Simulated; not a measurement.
**Interaction energy ladder**

The pair of CO (SMILES [C-]#[O+], atoms 1–2) and SiH3F (SMILES [SiH3]F, atoms 3–7), both closed shells, in one local arrangement (a lower one may exist), relaxed at PBE0-D4/def2-TZVP:

C1  (-0.345, -0.319, -3.044)
O2  (0.443, 0.170, -2.409)
Si3  (0.011, 0.049, 1.112)
F4  (-1.131, -0.672, 0.252)
H5  (-0.332, -0.098, 2.546)
H6  (0.051, 1.479, 0.729)
H7  (1.304, -0.610, 0.815)
(Å)

Basis: def2-TZVPPD, with def2-QZVPPD for the basis limit; cores frozen in the correlated methods. B3LYP uses VWN-RPA correlation. Extrapolation: Hartree–Fock as exp(−7.88 √X), correlation as X^−2.97. Interaction energies count from these two fragments, frozen as in the pair, with the counterpoise correction; negative means bound.

(1) What is the interaction energy by CCSD(T) at an estimated basis limit (MP2 extrapolated from triple and quadruple zeta, plus CCSD(T) − MP2 in triple zeta)? (To be estimated.)

(2) Which atoms make the shortest contact between the fragments?

The T1 diagnostic stays at or below 0.020.

Answers

(1) The calculation gives: -0.82 kcal/mol. Hartree–Fock alone gives -0.10 kcal/mol at the basis limit. It counts from the two fragments frozen as in the pair.

The same quantity by other methods in triple zeta, and each one's difference from that estimate:
```
   method  E_int (kcal/mol)  difference
   PBE-D4             -0.97       -0.15
revPBE-D4             -0.80        0.02
  BLYP-D4             -0.76        0.06
r2SCAN-D4             -0.92       -0.10
   B97M-V             -0.83       -0.01
  PBE0-D4             -0.97       -0.15
 B3LYP-D4             -0.95       -0.13
 HSE06-D4             -0.96       -0.14
  wB97X-V             -0.95       -0.12
  wB97M-V             -0.87       -0.05
   B2PLYP             -0.21        0.61
       HF             -0.09        0.73
      MP2             -0.56        0.26
     CCSD             -0.59        0.23
  CCSD(T)             -0.71        0.12
```
Differences are method less estimate.

(2) O2 and F4, 3.20 Å apart.

Basis-set superposition shift (counterpoise-corrected less uncorrected): CCSD(T) 0.29; MP2 0.28; HF 0.04; PBE0-D4 0.04; wB97M-V 0.04 kcal/mol.

For scale, one of the runs: CCSD(T)/def2-TZVPPD, 216 basis functions, launched by `dft run in.yaml --threads 4 --pin off --events-out ev --progress --plain --max-ram 9574MiB`. The run took 34 s on 4 CPU threads of an Intel Xeon Platinum 8259CL (shared host), with 3.2 GiB of host memory at its peak.
